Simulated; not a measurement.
Valence configurations of Pu IV (all share [Rn]). Calculated with a radial shooting solver on a logarithmic mesh with Libxc functionals: scalar-relativistic Kohn-Sham, PBE, spin-polarised, spherical densities, finite nucleus; open shells are filled with parallel spins first (spin-orbit coupling, left out, can overturn this in heavy ions); Fermi nuclear charge, rms radius 5.8948 fm. Energies are relative to 5f5; eigenvalues in eV for spin up.

5f5: E (eV) 0.000; moment (Bohr magnetons) 5; e(5f) -29.504
5f4.5 6d0.5: E (eV) 3.424; moment (Bohr magnetons) 5; e(5f) -31.397; e(6d) -24.073
5f4.5 7s0.5: E (eV) 3.772; moment (Bohr magnetons) 5; e(5f) -32.317; e(7s) -23.935
5f4 6d1: E (eV) 7.390; moment (Bohr magnetons) 5; e(5f) -33.322; e(6d) -24.897
5f4 7s1: E (eV) 8.450; moment (Bohr magnetons) 5; e(5f) -35.215; e(7s) -24.998
5f4 7p1: E (eV) 15.160; moment (Bohr magnetons) 5; e(5f) -36.502; e(7p) -19.042
5f3 6d2: E (eV) 17.020; moment (Bohr magnetons) 5; e(5f) -37.246; e(6d) -26.517
5f3 6d1 7s1: E (eV) 18.744; moment (Bohr magnetons) 5; e(5f) -39.236; e(6d) -27.818; e(7s) -25.992
5f3 6d1 7p1: E (eV) 25.845; moment (Bohr magnetons) 5; e(5f) -40.524; e(6d) -28.729; e(7p) -19.603
5f3 7p2: E (eV) 35.190; moment (Bohr magnetons) 5; e(5f) -43.735; e(7p) -21.169

NIST lists [Rn] 5f5 as the ground configuration; this level of theory agrees among the configurations tried. The energies are those of spherical high-spin densities, not of single terms.

Run times: 10 timed runs behind this needed 0.43 to 0.45 s of wall time each (median 0.44 s), on one thread (processor not recorded).
